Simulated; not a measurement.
Starting geometry of a relaxation: W(O)2F2 (intended: SMILES [O]=[W](=[O])([F])[F]), all coordinates scaled by 0.88.

```xyz
5

W      0.0786    -0.0225     0.0218
O      1.1977    -0.3546    -0.8922
O      0.4495    -0.0350     1.4571
F     -0.5460     1.4204    -0.3575
F     -1.1798    -1.0083    -0.2292
```
Charge 0, spin multiplicity 1.

Level of theory: PBE0/def2-TZVP with def2 ECPs, restricted as run.

After 6 energy evaluations the energy has fallen by 752.7 kJ/mol and the intended bonds are there. The end point (C2v): minimum.

Final geometry:
```xyz
5

W      0.0026    -0.0006     0.0009
O      1.3367    -0.3973    -0.9625
O      0.5297    -0.0508     1.6087
F     -0.5481     1.7181    -0.4036
F     -1.3208    -1.2693    -0.2434
```

Spin–orbit coupling is left out, which matters for heavy atoms. Bonds are judged by distance (1.2 times the sum of covalent radii, 1.32 for bridging hydrogen, 1.5 where pieces are held stiffly; atoms across a flat four-ring of two O, N, S or halogen bridges, and doubly bridged s-block atoms, are not joined).
